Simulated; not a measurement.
Eu IV, 60 electrons, occupied as [Kr] 4d10 4f6 5s1.5 5p6 6s0.5 (fractional occupations, a model configuration). Calculated with a radial shooting solver on a logarithmic mesh with Libxc functionals: scalar-relativistic Kohn-Sham, r2SCAN, spin-polarised, spherical densities, finite nucleus; open shells are filled with parallel spins first (spin-orbit coupling, left out, can overturn this in heavy ions); meta-GGA in the generalised Kohn-Sham scheme; Fermi nuclear charge, rms radius 5.1115 fm.

Normalised radial functions P(r) = r R(r), r in bohr:

```
   r/bohr * 4d down (the largest magnitude, 1.38, reaches the edge; | marks zero)
 0.002623                             *
 0.003555                             *
 0.004779                             *
 0.006477                             *
 0.008708                             *
  0.01171                             *
  0.01587                             *
  0.02133                             |*
  0.02868                             |*
  0.03887                             |  *
  0.05226                             |    *
  0.07026                             |       *
  0.09523                             |           *
    0.128                             |              *
   0.1735                             |             *
   0.2333                             |      *
   0.3136                      *      |
   0.4251        *                    |
   0.5715  *                          |
   0.7684       *                     |
    1.041                 *           |
      1.4                        *    |
    1.882                            *|
    2.551                             *
     3.43                             *
    4.648                             *
    6.249                             *
    8.402                             *
```

4d down: eigenvalue -167.95 eV, 1 radial node at r = 0.273 bohr, <r> = 0.652 bohr, 90 % of the charge inside 0.979 bohr.

Cost: the run behind this took 0.23 s of wall time on one thread (processor not recorded).
